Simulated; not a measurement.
Candidate structures and what became of them. [CH2]+. Multiplicity 2 throughout.

The numbers are results of PBE-D3(BJ)/def2-TZVP, unrestricted, not measurements.

```tsv
	start	first stationary point	final structure	point group	ΔE (kcal/mol)
A	linear	first-order saddle (D∞h; linear; against the end: sorted bond angles differing by up to 39°)	same bonds, bent, 141°	C2v	0.0
B	bent 120	minimum	same bonds, bent, 141°	C2v	0.0
C	bent 150	minimum	same bonds, bent, 141°	C2v	0.0
D	bent 90	minimum	same bonds, bent, 141°	C2v	0.0
```

A symmetric start tends to keep its symmetry and may stop on a saddle point; such points were followed down their imaginary modes. ΔE is the electronic energy of the final structure above the lowest one found. Bonds are judged by distance (1.2 times the sum of covalent radii, 1.32 for bridging hydrogen, 1.5 where pieces are held stiffly; atoms across a flat four-ring of two O, N, S or halogen bridges, and doubly bridged s-block atoms, are not joined). These are local relaxations, not a global search.
A: Runs at its linear first point give bends that are not degenerate, as for one component of a Π or Δ state.
